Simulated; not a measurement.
Values are calculated unless marked as measured or tabulated.
Species: Rn XVI. Configuration: [Xe] 4f14 5d1 6s2 (not the ground configuration). Code: a radial shooting solver on a logarithmic mesh with Libxc functionals. Model: scalar-relativistic Kohn-Sham, PBE, spin-unpolarised, spherical densities, point nucleus.

Radial electron density D(r) = 4 pi r^2 rho(r):

```
   r/bohr * D(r) (the largest magnitude, 165, reaches the edge; | marks zero)
 0.002797 |                  *
 0.003701 |                        *
 0.004936 |                               *
 0.006531 |                                    *
 0.008711 |                                       *
  0.01153 |                                       *
  0.01537 |                                    *
  0.02034 |                                   *
  0.02713 |                                        *
  0.03618 |                                                  *
  0.04788 |                                                      *
  0.06386 |                                               *
  0.08449 |                                          *
   0.1127 |                                                 *
   0.1491 |                                                 *
   0.1989 |                                 *
   0.2631 |                               *
   0.3509 |                                  *
   0.4681 |                     *
   0.6193 |          *
    0.826 |     *
    1.093 |  *
    1.458 |*
    1.929 *
    2.572 *
    3.404 *
```

D(r) has 4 maxima, at r = 0.00974, 0.0464, 0.130, 0.327 bohr, and minima at 0.0192, 0.0825, 0.233 bohr, inside which lie 1.87, 10.90, 30.15 electrons.

The calculation behind this took 0.16 s on one thread (processor not recorded).
